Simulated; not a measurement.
Saddle point of CH₁₀N₂Si, singlet (SiN₂H₆ ([NH2][SiH2][NH2]) + CH₄ → CH₇NSi ([CH3][SiH2][NH2]) + NH₃; bonds formed: Si1–C7, N2–H6; bonds broken: Si1–N2, H6–C7), PBE0-D4/def2-TZVP structure:

```
atom    x (Å)    y (Å)    z (Å)
 Si1  -0.4651   0.1538   0.5525
  N2   0.5224  -1.3450  -0.0975
  H3  -1.7471  -0.6143   0.5628
  H4  -0.9322   1.5827   0.5602
  N5   0.5194   0.3345   1.9520
  H6   0.2131  -0.5189  -1.0499
  C7  -0.2450   0.6603  -1.6361
  H8   1.5108  -1.4144   0.1083
  H9   0.0757  -2.2498  -0.0280
 H10   0.4300   1.1533   2.5298
 H11   1.0237  -0.4098   2.4030
 H12   0.0227   0.1631  -2.5814
 H13  -1.2960   0.9449  -1.7176
 H14   0.3675   1.5598  -1.5579
```

Energies are electronic, without zero-point energy. Barriers and step energies count from the start structure reached by relaxing down the imaginary mode; all methods use the PBE0-D4 structures, on which another method's saddle can fall below an end. Basis: def2-TZVPP, with def2-QZVPP for the basis limit; cores frozen in the correlated methods. B3LYP uses VWN-RPA correlation. Extrapolation: Hartree–Fock as exp(−7.88 √X), correlation as X^−2.97.

```
      method  barrier (kcal/mol)  step energy (kcal/mol)
       SPW92               47.10                    9.69
      PBE-D4               56.05                   10.08
     BLYP-D4               62.83                   11.87
   r2SCAN-D4               60.66                   12.06
      B97M-V                   ?                   12.22
     PBE0-D4                   ?                   10.78
    B3LYP-D4               66.06                   12.34
  r2SCAN0-D4               63.49                   12.25
    BHLYP-D4               71.68                   13.29
CAM-B3LYP-D4               67.45                   12.83
     wB97X-V                   ?                   12.00
     wB97M-V               64.52                   11.97
      B2PLYP               67.84                   12.77
    PBE-QIDH               64.28                   11.80
  RPA on PBE               66.17                   11.58
          HF               87.55                   15.54
         MP2               64.60                   12.27
        CCSD               69.69                   12.38
     CCSD(T)               66.33                   11.86
```

Question: Fill in the withheld barriers. (An estimate is asked for; the value comes from the calculation.)

Answer: The calculation gives: PBE0-D4 60.59; B97M-V 65.32; wB97X-V 66.03 kcal/mol. Each is the energy of the saddle less that of the start structure, by the same method.

For comparison, the barrier by CCSD(T) at an estimated basis limit (MP2 extrapolated from triple and quadruple zeta, plus CCSD(T) − MP2 in triple zeta) is 66.29 kcal/mol.

T1 diagnostic: at most 0.011.

Labels in which every atom is bracketed show which atoms are joined, not bond orders.

For scale, one of the runs: CCSD(T)/def2-TZVPP, 275 basis functions, launched by `dft run in.yaml --threads 8 --pin off --events-out ev --progress --plain --max-ram 19148MiB`. Hardware: 8 CPU threads of an Arm Neoverse V1, shared host. Wall time 110 s; peak host memory 7.5 GiB.
